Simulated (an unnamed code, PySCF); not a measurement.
Process, species as SMILES: CC1=C[CH]1 -> C1[C@]2C[C@H]12
Each molecule is optimised on its own at B3LYP-D3(BJ)/def2-TZVP (unnamed code).

Property: isomerisation energy (enthalpy at 298 K, with B3LYP-D3(BJ) rigid-rotor harmonic-oscillator terms from PySCF), in kcal/mol. Cores are frozen in the correlated levels unless marked. UHF or UKS for open shells. Spin-orbit coupling is left out. No relativistic terms. CBS marks a two-point X^-3 extrapolation of the correlation energy; Hartree-Fock from the larger set. [CCSD(T)-MP2]/basis is that difference in the basis named.

```json
[
 {"level": "BLYP-D3(BJ)/def2-TZVPD", "program": "unnamed code + dftd3", "isomerisation energy (kcal/mol)": "14.7"},
 {"level": "B3LYP-D3(BJ)/def2-TZVPD", "program": "unnamed code + dftd3", "isomerisation energy (kcal/mol)": "13.9"},
 {"level": "PBE0-D3(BJ)/def2-TZVP", "program": "unnamed code + dftd3", "isomerisation energy (kcal/mol)": "9.0"},
 {"level": "B2GP-PLYP/def2-TZVPD", "program": "unnamed code", "isomerisation energy (kcal/mol)": "12.3"}
]
```

### Question
Predict the RI-MP2/CBS(cc-pVTZ,cc-pVQZ)+[CCSD(T)-MP2]/cc-pVTZ result (unnamed code).

### Answer
10.2 kcal/mol, so B2GP-PLYP/def2-TZVPD differs from it by 2.1 kcal/mol.
